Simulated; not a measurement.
Reactions of Ge₃H₁₀Si (`[SiH3][GeH2][GeH2][GeH3]`).

Gas-phase electronic energies from the program, PBE0-D4/def2-TZVP geometries. CCSD(T)/CBS is the MP2 limit (def2-TZVPP, def2-QZVPP) plus CCSD(T) − MP2 in def2-TZVPP, frozen cores. This one scheme is used for every species. Functionals use def2-TZVPP. For Ge outer-core shells are correlated without core-valence functions, which leaves a few kJ/mol of doubt a bond. Scalar relativity is left out up to krypton. Each species was taken in one conformer, which may not be the lowest.

```csv
reaction,HF/CBS(def2) (eV),ωB97M-V (eV),B2PLYP (eV)
`[SiH3][GeH2][GeH2][GeH3]` + `C=C[N]([GeH3])[SiH2]Cl` → `[GeH3][GeH2][GeH2][GeH3]` + `C=CN([SiH3])[SiH2]Cl`,-0.46,-0.48,-0.43
`[SiH3][GeH2][GeH2][GeH3]` + `[GeH3][GeH3]` → `[GeH3][GeH2][GeH2][GeH2][GeH3]` + SiH₄,-0.16,-0.25,-0.22
`[SiH3][GeH2][GeH2][GeH3]` + `[SiH3][SiH2][GeH3]` → `[SiH3][SiH2][GeH2][GeH2][GeH2][SiH3]` + GeH₄,0.07,-0.11,-0.04
`[SiH3][GeH2][GeH2][GeH3]` + `[SiH3][SiH2][SiH2][SiH2][GeH3]` → `[SiH3][GeH2][SiH3]` + `[GeH3][SiH2][SiH2][SiH2][GeH2][GeH3]`,0.06,-0.04,0.00
`[SiH3][GeH2][GeH2][GeH3]` + `[SiH3][GeH3]` → `[SiH3][GeH2][GeH2][SiH2][GeH3]` + GeH₄,0.19,0.07,0.12
`[SiH3][GeH2][GeH2][GeH3]` + `[SiH3][GeH2][SiH3]` → `[SiH3][GeH2][SiH2][GeH2][GeH3]` + `[SiH3][GeH3]`,0.21,0.12,0.16
`[SiH3][GeH2][GeH2][GeH3]` + CH₃NH₂ → `C[NH][GeH2][SiH3]` + `[GeH3][GeH3]`,0.37,0.50,0.47
`[SiH3][GeH2][GeH2][GeH3]` + `FCCl` → `F[CH2][GeH2][GeH3]` + `[SiH3][GeH2][Cl]`,-0.76,-0.57,-0.59
`[SiH3][GeH2][GeH2][GeH3]` + HCl → `[SiH3][GeH2][Cl]` + `[GeH3][GeH3]`,-0.61,-0.33,-0.36
`[SiH3][GeH2][GeH2][GeH3]` + CH₃SH → `C[S][GeH2][SiH3]` + `[GeH3][GeH3]`,-0.12,-0.03,-0.04
```

Problem. Give the CCSD(T)/CBS values in the same order. (An estimate is asked.)

Solution. Computed: -0.42, -0.26, -0.13, -0.04, 0.05, 0.11, 0.52, -0.53, -0.24, -0.01 eV.

Largest T1 diagnostic: 0.013, for `[SiH3][SiH2][SiH2][SiH2][GeH3]`.

Wall times of runs on species here (2 to 20 atoms): PBE0-D4/def2-TZVPP single point (24 runs), 0.2 to 12 s each on 2 to 6 threads, plus one NVIDIA H100 GPU for 10 of the runs; PBE0-D4/def2-TZVP vibrational analysis (13 runs), 1.5 s to 3.4 min each on 2 to 4 threads, plus one NVIDIA H100 GPU for 2 of the runs. They ran on various AMD EPYC, Arm Neoverse and Intel Xeon processors (where recorded). Some hosts and some GPUs were shared, and the program was a development build.
